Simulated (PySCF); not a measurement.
**AtO₃⁺: from structure and modes to constants**

Level of theory: PySCF, PBE0, basis At def2-TZVP with ECP60, O def2-TZVP (scalar-relativistic core potentials, no spin–orbit coupling, density fitting).

The singlet minimum has Cs symmetry. Masses (u): At 209.98713, O 15.99492.

```xyz
4
charge 1 multiplicity 1, angstrom
At    0.1222    0.1957    0.0000
O    -0.0002   -1.6874   -0.7307
O    -0.0002   -1.6874    0.7307
O    -1.5995    0.8079    0.0000
```

Harmonic wavenumbers (cm⁻¹): 228.7 (a', ×1), 236.9 (a'', ×1), 475.0 (a', ×1), 596.2 (a'', ×1), 896.5 (a', ×1), 938.8 (a', ×1).

Problem. What is the harmonic zero-point energy?

Solution. Half the sum of all 6 wavenumbers, 3372/2 = 1686 cm⁻¹, which is 20.2 kJ/mol (1 cm⁻¹ = 0.0119627 kJ/mol).

Problem. Find the vibrational entropy and heat capacity at 298.15 K.

Solution. With u = 1.43878 ω/T, each mode gives S = R[u/(eᵘ−1) − ln(1−e⁻ᵘ)] and C = R u² eᵘ/(eᵘ−1)².
```
ω (cm⁻¹)      u  S (J/(mol K))  C (J/(mol K))
   228.7  1.103           7.91           7.52
   236.9  1.143           7.64           7.47
   475.0  2.292           3.03           5.46
   596.2  2.877           1.91           4.35
   896.5  4.326           0.59           2.11
   938.8  4.531           0.50           1.88
```
The sums over all modes are S = 21.6 and C = 28.8 J/(mol K); the softest mode gives 37 % of the entropy.

Only a few start shapes were tried, so a lower isomer may exist. Spin–orbit coupling, left out here, can matter for elements this heavy.

The PySCF run behind this (4 atoms in its input) took 53 s on 4 threads of Arm Neoverse V1. The host was shared with other jobs.
